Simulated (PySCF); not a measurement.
**A series of derivatives of CC(=O)[SiH3]**

Parent skeleton `[CH3:1][C:2](=[O:3])[SiH3:4]`; one hydrogen on atom 4 is replaced by X. Hydrogens on one atom are averaged.

Computed data (PySCF): shielding tensors at PBE0/pcSseg-1 (GIAO), structure optimised with GFN2-xTB. Equivalent nuclei averaged, one conformer, non-relativistic Hamiltonian, isolated molecule.

Shifts are taken against calculated references (same method and geometry level): 13C (186.93 ppm) and 29Si (349.16 ppm) and 1H (31.72 ppm) against TMS; H2O for 17O (336.08 ppm).

Parent (X = H): C1 43.4, C2 241.1, O3 873.3, Si4 -93.0, H(C1) 2.47, H(Si4) 3.97 ppm. Effects are Δδ = δ(X) − δ(H), positive for deshielding.

(1) Give Δδ (ppm) for X = COOH, OCOCH3, OCH3, NHCHO, SH, CH2CN, N(SiH3)2.

(2) Which position responds most, and to which substituents?

Answers

(1) 
| X | SMILES | C1 | C2 | O3 | Si4 | H(C1) | H(Si4) |
| --- | --- | --- | --- | --- | --- | --- | --- |
| COOH | CC(=O)[SiH2]C(=O)O | -2.6 | -3.8 | -12.1 | +13.9 | +0.38 | +0.50 |
| OCOCH3 | CC(=O)O[SiH2]C(C)=O | -1.6 | +0.3 | -35.6 | +38.6 | +0.28 | +0.78 |
| OCH3 | CO[SiH2]C(C)=O | -2.0 | +5.6 | -14.4 | +40.4 | +0.09 | +0.56 |
| NHCHO | CC(=O)[SiH2]NC=O | -3.8 | +2.2 | -48.6 | +29.4 | +0.03 | +1.08 |
| SH | CC(=O)[SiH2]S | -1.7 | +0.3 | -49.3 | +33.0 | +0.04 | +0.75 |
| CH2CN | CC(=O)[SiH2]CC#N | +1.0 | -1.0 | -12.2 | +32.3 | +0.40 | +0.36 |
| N(SiH3)2 | CC(=O)[SiH2]N([SiH3])[SiH3] | -5.4 | +7.1 | -63.2 | +38.2 | +0.07 | +1.06 |

(2) O3: from -63.2 ppm with N(SiH3)2 to -12.1 ppm with COOH.

Unscaled 17O shifts of doubly bonded oxygen tend to come out too high, by tens of ppm or more. Experimental scales use liquid or dissolved standards, which lie at an offset from isolated H2O (liquid H2O: subtract about 36 ppm).

Time and hardware: 8 timed runs behind this (PBE0/pcSseg-1 NMR shielding; inputs of 10 to 18 atoms) took 12 to 60 s of wall time each (median 31 s), on one thread of Arm Neoverse N1 (where recorded). Some hosts were shared, so the times are rough.
